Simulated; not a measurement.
Kinetic energies: the exact non-interacting value of the Kohn-Sham orbitals and orbital-free approximations, as 100 (|E| - |E exact|)/|E exact|, negative where the magnitude is too small. Species: Ag [Kr] 4d10 5s1; Cs [Xe] 6s1; Mn2+ [Ar] 3d5; Am+ [Rn] 5f7 7s1; Rn3+ [Hg] 6p3. Method: non-relativistic Kohn-Sham, PBE, spin-polarised, spherical densities, point nucleus; computed with a radial shooting solver on a logarithmic mesh with Libxc functionals. Every spin shell is full or empty, so the densities are truly spherical. Functionals are evaluated on that one density, not self-consistently.

functional,Ag,Cs,Mn2+,Am+,Rn3+
exact (hartree),5197.38,7553.42,1149.01,27694.8,21863.7
Thomas-Fermi,-5.39,-5.17,-6.62,-4.35,-4.50
von Weizsacker,-57.59,-59.72,-47.23,-66.59,-65.45
TF + vW,+37.02,+35.11,+46.15,+29.06,+30.06
TF + vW/5,+3.10,+2.89,+3.94,+2.33,+2.42
LC94,+0.08,+0.05,-0.01,+0.04,+0.04
APBEK,+0.13,+0.09,+0.09,+0.06,+0.06
revAPBEK,+0.32,+0.26,+0.37,+0.19,+0.19
Thakkar,-0.54,-0.63,-0.38,-0.81,-0.78
Pearson,-0.93,-0.91,-1.33,-0.77,-0.80
LKT,+19.65,+18.47,+25.50,+14.93,+15.50
PG1,+15.45,+14.48,+20.34,+11.62,+12.08
DePristo-Kress,-0.08,-0.13,-0.08,-0.19,-0.19
Ernzerhof,-0.39,-0.43,-0.30,-0.45,-0.45

Time and hardware: 5 timed runs behind this took 0.14 to 0.31 s of wall time each (median 0.24 s), on one thread (processor not recorded).
